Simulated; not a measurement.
## How the barrier moves along a series

1,2-elimination: in every member these bonds form or tighten: H–H; these break or loosen: H–N, H–Si. Only the spectator groups change.

Gas-phase electronic energies, without zero-point energy, by CCSD(T) at an estimated basis limit (MP2 extrapolated from triple and quadruple zeta, plus CCSD(T) − MP2 in triple zeta); the program, def2-TZVPP and QZVPP, frozen cores, on PBE0-D4/def2-TZVP structures. Extrapolation: Hartree–Fock as exp(−7.88 √X), correlation as X^−2.97. All energies, in kcal/mol, count from the reactant; the end structure is reached by relaxing down from the saddle. Brackets give SMILES, or, where every atom is bracketed, only which atoms are joined. Steps whose reference was doubtful or whose search ended elsewhere are left out.

| reactants | products | saddle | end structure | saddle by PBE0-D4/TZ |
| --- | --- | --- | --- | --- |
| SiNH₄Cl ([NH2][SiH2][Cl]) | SiNH₂Cl ([NH][SiH][Cl]) + H₂ | 81.48 | 59.99 | 79.59 |
| SiNH₅ ([NH2][SiH3]) | SiNH₃ ([NH][SiH2]) + H₂ | 83.72 | 56.07 | 81.80 |
| SiNH₅O₂ ([NH2][SiH]([OH])[OH]) | SiNH₃O₂ ([NH][Si]([OH])[OH]) + H₂ | 73.25 | 56.82 | 70.89 |
| CH₆ClNSi ([CH3][NH][SiH2][Cl]) | CH₄ClNSi ([CH3][N][SiH][Cl]) + H₂ | 82.16 | 57.05 | 79.59 |
| CH₇NSi ([CH3][SiH2][NH2]) | CH₅NSi ([CH3][SiH][NH]) + H₂ | ? | 53.93 | 78.21 |
| SiN₃H₇ ([NH2][SiH]([NH2])[NH2]) | SiN₃H₅ ([NH][Si]([NH2])[NH2]) + H₂ | 70.10 | 49.95 | 67.44 |

Question: Fit a straight line of the saddle against the PBE0-D4 saddle to the 5 complete rows, and use it to predict the missing value.

Answer: Means: x̄ = 75.86, ȳ = 78.14. Σ(x − x̄)(y − ȳ) = 152.6 and Σ(x − x̄)² = 158.7, so the slope is 0.962 (correlation 1.00). For x = 78.21: y = 78.14 + 0.962 × (78.21 − (75.86)) = 80.40 kcal/mol. The calculation gives 80.47 kcal/mol, so the line misses by 0.07 kcal/mol.

Question: How do the PBE0-D4 saddles lie against the coupled-cluster estimate?

Answer: All lower, by 1.90 to 2.65 kcal/mol.

The T1 diagnostic stays at or below 0.018.

For scale, one of the runs: CCSD(T)/def2-TZVPP, 233 basis functions, launched by `dft run in.yaml --threads 4 --pin off --events-out ev --progress --plain --max-ram 9574MiB`. Time: 74 s of wall clock on 4 CPU threads of an Arm Neoverse V2; the host was shared. Peak host memory: 4.2 GiB.
